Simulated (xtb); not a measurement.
Here is a job for xtb.
```
$ xtb mol.xyz --gfn 2 --uhf 1 --gbsa chcl3 --json

# file mol.xyz
12

O     -2.26745109     0.04900751    -0.04407530
C     -0.90878131     0.00479194    -0.01862883
C     -0.28778686    -1.24945281    -0.08708222
C      1.07058195    -1.27637353    -0.06051965
C      1.88638811    -0.18568950     0.02726349
C      1.25874993     1.05531763     0.09471935
C     -0.12137824     1.14673295     0.07188874
H     -2.56875278     0.96399006     0.00902401
H     -0.89964724    -2.13451201    -0.15727072
H      2.96166543    -0.26373796     0.04460819
H      1.85681909     1.95241617     0.16540174
H     -0.59711732     2.11782365     0.12499382
```

Question: What does this run give for the dipole moment, partial charges in atom order, total energy?

Answer: 
| Item | Value |
|---|---|
| dipole moment | 2.66 D |
| partial charges in atom order | O1 -0.41, C2 0.15, C3 -0.05, C4 -0.07, C5 -0.03, C6 -0.03, C7 -0.08, H8 0.32, H9 0.06, H10 0.05, H11 0.05, H12 0.04 |
| total energy | -19.3541 Eh |
